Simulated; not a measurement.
One group Y is varied and pulled off as a radical: adamantane-like cage (HSi)3(YSi)O6. All species are isolated molecules in the gas phase. Each species was relaxed from one start; no search for lower structures was made at this level. Strings in code marks are SMILES.

All values below come from B3LYP-D3(BJ)/def2-SVP. All candidates: neutral, multiplicity 1. B3LYP has the VWN-RPA correlation part, as in Gaussian.

| Property | Result |
|---|---|
| HOMO–LUMO gap | 9.60 eV |
| dipole moment | 2.25 D |
| LUMO | 0.30 eV |

Q: Name which member has these values.
A. adamantane-like cage (HSi)3(phenylSi)O6
B. adamantane-like cage (HSi)3(trifluoromethylSi)O6
C. adamantane-like cage (HSi)3(ethylSi)O6
D. adamantane-like cage (HSi)3(methylSi)O6

A: B, adamantane-like cage (HSi)3(trifluoromethylSi)O6. The others give adamantane-like cage (HSi)3(ethylSi)O6: 9.62 eV, 1.24 D, 0.84 eV; adamantane-like cage (HSi)3(phenylSi)O6: 6.23 eV, 1.66 D, -1.10 eV; adamantane-like cage (HSi)3(methylSi)O6: 9.72 eV, 1.20 D, 0.91 eV
